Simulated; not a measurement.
All-electron atom: Ra LXXIII in [Ne] 3s2 3p4. All-electron calculation, scalar-relativistic Kohn-Sham, r2SCAN, spin-polarised, spherical densities, finite nucleus; open shells are filled with parallel spins first (spin-orbit coupling, left out, can overturn this in heavy ions); meta-GGA in the generalised Kohn-Sham scheme; Fermi nuclear charge, rms radius 5.7211 fm. Program: a radial shooting solver on a logarithmic mesh with Libxc functionals.

Unscreened Slater integrals over Kohn-Sham orbitals (eV). They are taken over the spin-up orbitals.

| integral | value |
|---|---|
| F0(3p,3p) | 165.19 |
| F2(3p,3p) | 82.215 |
| F0(3p,3s) | 164.99 |
| G1(3p,3s) | 107.17 |
| F0(3p,2p) | 218.72 |
| F2(3p,2p) | 56.886 |
| G0(3p,2p) | 23.036 |
| G2(3p,2p) | 25.514 |
| F0(3s,3s) | 165.20 |
| F0(3s,2p) | 215.52 |
| G1(3s,2p) | 22.999 |
| F0(2p,2p) | 445.37 |
| F2(2p,2p) | 209.69 |

Derived for the open shells (J is the average intra-shell exchange parameter used in DFT+U). 3p: J = F2/5 = 16.44 eV.

The run behind this took 0.12 s (wall time) on one thread (processor not recorded).
